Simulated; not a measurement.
`C[BH][AlH2]` + `CCO` → `CC[O][AlH2]` + `BC` at 700 K and 1 bar (cleavage of the Al–B bond).

Program: an electronic-structure code. Geometries: PBE0-D4/def2-TZVP. ΔE: electronic, gas phase. CBS: MP2 limit from def2 TZ/QZ plus the TZ coupled-cluster correction, frozen cores. This one scheme is used for every species. Each species was taken in one conformer, which may not be the lowest.

```csv
species,CCSD(T)/CBS energy (Eh),H − E (kJ/mol),S (J/(mol·K))
`C[BH][AlH2]`,-308.41859,225.4,408.5
`CCO`,-154.88256,262.0,346.5
`CC[O][AlH2]`,-397.53493,293.0,438.3
`BC`,-65.83255,189.6,311.0
```

H − E and S are ideal-gas, rigid-rotor, harmonic terms from PBE0-D4/def2-TZVP, for one conformer and one mirror image of each species. 1 Eh = 2625.50 kJ/mol, R = 8.31446 J/(mol·K).

Q: By hand: ΔE, ΔH, ΔS and ΔG.

A: ΔE = (-397.53493) + (-65.83255) − (-308.41859) − (-154.88256) = -0.06633 Eh = -174.1 kJ/mol. Δ(H − E) = 293.0 + 189.6 − 225.4 − 262.0 = -4.8, so ΔH = -178.9 kJ/mol. ΔS = 438.3 + 311.0 − 408.5 − 346.5 = -5.7 J/(mol·K). ΔG = -178.9 − 700 × (-5.7)/1000 = -174.9 kJ/mol.

Q: By hand: the equilibrium constant, and the temperature at which ΔG would vanish if ΔH and ΔS stayed fixed.

A: log₁₀ K = −ΔG/(RT ln 10) = 13.1. ΔG = 0 at ΔH/ΔS = 31386 K, far beyond where these terms or the molecules hold.

The number of gas molecules stays the same, so ΔS is small and ΔH decides. A doubt of 5 kJ/mol in ΔE shifts log₁₀ K by 0.4 here. Other conformers and mirror images would add mixing entropy, several J/(mol·K) or more a flexible species. Modes under 60 cm⁻¹, often nearly free rotors, make the harmonic entropy too high. These are equilibria of isolated gas molecules and say nothing of rates. Largest T1 diagnostic: 0.012 (customary marks: 0.02 for closed shells, 0.045 for open ones).

Wall times of runs on species here (7 to 11 atoms): PBE0-D4/def2-TZVP relaxation (4 runs), 6 to 45 s each; PBE0-D4/def2-TZVP vibrational analysis (4 runs), 33 s to 3.3 min each. They ran on 2 threads of AMD EPYC 9R45 (where recorded). Some hosts were shared, so the times are rough. The program was a development build.
